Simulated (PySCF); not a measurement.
# Löwdin shares of the frontier orbitals

C3H6OSSi.
SMILES with atom numbers: `[CH2:1]=[C:2]([CH:3]=[O:4])[SiH2:5][SH:6]` (hydrogens: H7, H8 on C1; H9 on C3; H10, H11 on Si5; H12 on S6)

Geometry (GFN2-xTB, Å), atoms numbered from 1 in this order:
```xyz
12
C3H6OSSi angstrom
C     -1.135    1.273    0.306
C     -0.664    0.078   -0.047
C     -1.540   -0.993   -0.504
O     -1.109   -2.073   -0.826
Si     1.131   -0.507   -0.052
S      2.248    1.202    0.646
H     -0.482    2.061    0.643
H     -2.190    1.503    0.269
H     -2.622   -0.767   -0.541
H      1.589   -0.815   -1.401
H      1.340   -1.591    0.900
H      3.436    0.628    0.581
```

Computed, not measured: TDDFT CAM-B3LYP/def2-SVPD, vertical, gas phase, core orbitals frozen in the response in PySCF 2.14.0, density-fitted response routines.

Frontier orbitals with the atoms that hold most of them (Löwdin shares over 4%, at most four atoms; ? is withheld):

```csv
orbital,ε (eV),atoms
HOMO-3,-10.44,"S6 64%, Si5 18%, H12 5%"
HOMO-2,-10.10,"C2 33%, C1 32%, O4 12%, C3 6%"
HOMO-1,-9.47,?
HOMO,-8.68,?
LUMO,-1.17,"C1 30%, O4 21%, C3 20%, C2 17%"
LUMO+1,0.79,"S6 39%, Si5 19%, H12 13%, C1 9%"
LUMO+2,1.24,"S6 30%, C3 15%, Si5 14%, C1 6%"
```

(1) Which atoms hold the HOMO, and with what shares?

(2) Which atoms hold the HOMO-1, and with what shares?

(3) How does S1 compare with the orbital gap of 7.51 eV?

(4) One configuration dominates each of S1, S2, S4 and S5. Which, and how do the shares of the two leading atoms of either orbital change from the occupied to the empty one?

Answers

(1) S6 (bonded to Si and H) 76%; Si5 (bonded to C, S and 2 H) 10%; H12 (bonded to S) 7%.

(2) O4 (bonded to C) 54%; C3 (bonded to C, O and H) 16%; C2 (bonded to 2 C and Si) 11%; H9 (bonded to C) 9%. By element: oxygen 54%, carbon 27% or more, hydrogen 9% or more.

(3) S1 is at 3.88 eV (f = 0.0006), 3.63 eV below the gap, made of HOMO-1→LUMO (91%). Its leading pair isn't HOMO and LUMO; the energies of that pair differ by 8.30 eV. 

(4) 
- S1 (3.88 eV, f 0.0006), HOMO-1→LUMO (91%): O4 54% → 21%, C3 16% → 20%, C1 at most 9% → 30%
- S2 (5.09 eV, f 0.0021), HOMO→LUMO (99%): S6 76% → at most 13%, Si5 10% → at most 13%, C1 at most 4% → 30%, O4 at most 4% → 21%
- S4 (6.10 eV, f 0.014), HOMO→LUMO+1 (74%): S6 76% → 39%, Si5 10% → 19%
- S5 (6.25 eV, f 0.285), HOMO-2→LUMO (94%): C2 33% → 17%, C1 32% → 30%, O4 12% → 21%

One conformer stands for the species.

Timing: the TDDFT CAM-B3LYP/def2-SVPD run behind this (12 atoms in its input) took 27 s of wall time on one thread of Intel Xeon Platinum 8488C, with a peak memory of 0.77 GiB. The host was shared with other jobs, which can slow a run.
